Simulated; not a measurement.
Values are calculated unless marked as measured or tabulated.
Nb24+, configuration [He] 2s2 2p4 3s2 3p5 4s2 (not the ground configuration). Code: a radial shooting solver on a logarithmic mesh with Libxc functionals. Model: scalar-relativistic Kohn-Sham, r2SCAN, spin-polarised, spherical densities, finite nucleus; open shells are filled with parallel spins first (spin-orbit coupling, left out, can overturn this in heavy ions); meta-GGA in the generalised Kohn-Sham scheme; Fermi nuclear charge, rms radius 4.324 fm.

Radial electron density D(r) = 4 pi r^2 rho(r):

```
   r/bohr * D(r) (the largest magnitude, 51.5, reaches the edge; | marks zero)
 0.003613 |       *
 0.004593 |          *
 0.005839 |               *
 0.007423 |                     *
 0.009362 |                             *
   0.0119 |                                     *
  0.01513 |                                             *
  0.01923 |                                                    *
  0.02445 |                                                      *
  0.03108 |                                                   *
  0.03951 |                                              *
  0.05023 |                                        *
  0.06386 |                                         *
  0.08118 |                                               *
   0.1032 |                                                    *
   0.1312 |                                               *
   0.1668 |                               *
    0.212 |                    *
   0.2695 |                       *
   0.3426 |                           *
   0.4321 |                   *
   0.5493 |         *
   0.6983 |     *
   0.8877 |  *
    1.128 |*
    1.435 *
    1.824 *
```

D(r) has 3 maxima, at r = 0.0243, 0.105, 0.332 bohr, and minima at 0.0562, 0.224 bohr, inside which lie 2.17, 8.24 electrons.

Run time: the run behind this needed 0.13 s on one thread (processor not recorded).
